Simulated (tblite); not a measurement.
C7H8FPS.
Z-matrix (Å and degrees, GFN2-xTB geometry), rows numbered from 1:
```
C 
C   1  1.3302
C   2  1.4388  1  122.15
C   3  1.3602  2  129.31  1   173.01
C   4  1.4900  3  126.76  2    -0.37
C   4  1.4542  3  114.92  2  -179.41
C   6  1.3391  4  114.20  3     1.11
F   7  1.3328  6  125.45  4  -179.82
P   3  1.8260  2  120.79  1    -9.68
S   9  1.9284  3  120.56  2   -61.02
H   1  1.0813  2  120.81  3     0.12
H   1  1.0755  2  122.39  3   179.23
H   2  1.0816  1  120.45  3   179.91
H   5  1.0899  4  109.74  3   120.69
H   5  1.0898  4  109.70  3  -121.35
H   5  1.0849  4  112.06  3    -0.46
H   6  1.0779  4  121.33  3  -179.86
H   9  1.4033  3  105.34  2    75.15
```

Method: GFN2-xTB as coded in tblite; computed harmonic values from a numerical Hessian at the method's own geometry, unscaled. This tight-binding method is rough: wavenumbers can miss measured ones by several per cent, in bad cases by 10 to 20. Modes of hydrogen on phosphorus can be 10 to 20 % off. One conformer, not necessarily the lowest.

Harmonic wavenumbers (cm⁻¹): 57.2, 61.0, 106.1, 117.0, 154.8, 172.8, 196.1, 260.8, 312.6, 333.3, 396.8, 422.0, 496.8, 512.6, 520.6, 602.3, 658.6, 669.7, 732.4, 765.2, 836.5, 865.7, 877.3, 915.1, 981.6, 985.9, 1017.3, 1043.2, 1131.1, 1190.5, 1210.5, 1273.7, 1311.2, 1388.3, 1395.4, 1460.3, 1466.9, 1557.9, 1626.8, 1644.8, 2169.0, 3001.5, 3015.7, 3054.1, 3065.3, 3072.6, 3109.1, 3138.1.

A = 1106, B = 1020, C = 582.0 MHz; mass 174.007 u (most abundant isotopes); point group C1, symmetry number 1.

**Question.** Zero-point energy?

**Answer.** Half the sum of the wavenumbers: 27677 cm⁻¹ = 79.13 kcal/mol.

**Question.** Give the ideal-gas entropy at 200 K and 1 bar in the rigid-rotor, harmonic-oscillator model (classical rotation).

**Answer.** Translation 39.41, rotation 29.38, vibration 22.02: S = 90.8 cal/(mol K).

**Question.** And Cp and H(200 K) − H(0)?

**Answer.** Cp = 31.98 cal/(mol K), of which vibrations give 24.03 (their classical limit is 48 R = 95.4); H(200 K) − H(0) = 4.03 kcal/mol without the zero-point energy, 2.44 from vibrations.

**Question.** What must be added to the electronic energy to get the Gibbs energy at 200 K and 1 bar?

**Answer.** ZPE + [H(200 K) − H(0)] − T·S = 79.13 + 4.03 − 18.16 = 65.00 kcal/mol.

**Question.** Which modes carry the vibrational entropy at 200 K?

**Answer.** 57.2 cm⁻¹: 3.77; 61.0 cm⁻¹: 3.64; 106.1 cm⁻¹: 2.57; 117.0 cm⁻¹: 2.39; 154.8 cm⁻¹: 1.87; 172.8 cm⁻¹: 1.68 cal/(mol K); the other 42 give 6.10 together.

**Question.** Blend soft modes into free rotors: weight 1/[1 + (100 cm⁻¹/ν̃)⁴] for the oscillator and the rest for a rotor with moment μB/(μ + B), μ = h/(8π²ν), B = 10⁻⁴⁴ kg m². What vibrational entropy results?

**Answer.** 20.72 cal/(mol K) in place of 22.02, which changes −T·S at 200 K by +0.26 kcal/mol.

**Question.** How do the functions run with temperature in this model?

**Answer.** 
```csv
T (K),S (cal/(mol K)),Cp (cal/(mol K)),H − H(0) (kcal/mol),G − H(0) (kcal/mol),ln q(vib)
100,72.9,20.7,1.39,-5.91,1.88
300,105.8,42.6,7.77,-23.98,7.98
500,131.9,59.8,18.12,-47.82,13.85
800,163.7,75.2,38.60,-92.35,21.93
1000,181.2,81.7,54.32,-126.88,26.79
```

q(vib) and H(0) count from the zero-point level.

Hindered rotation and anharmonicity are outside this model. Other conformers, if any are populated, would add a mixing term that is left out. The structure is chiral; the term R ln 2 for an equal mix with its mirror image is left out.

Time: 0.95 s of wall time. Hardware: one thread of an Intel Xeon Platinum 8488C, on a shared host. The figure is for the frequency step alone.
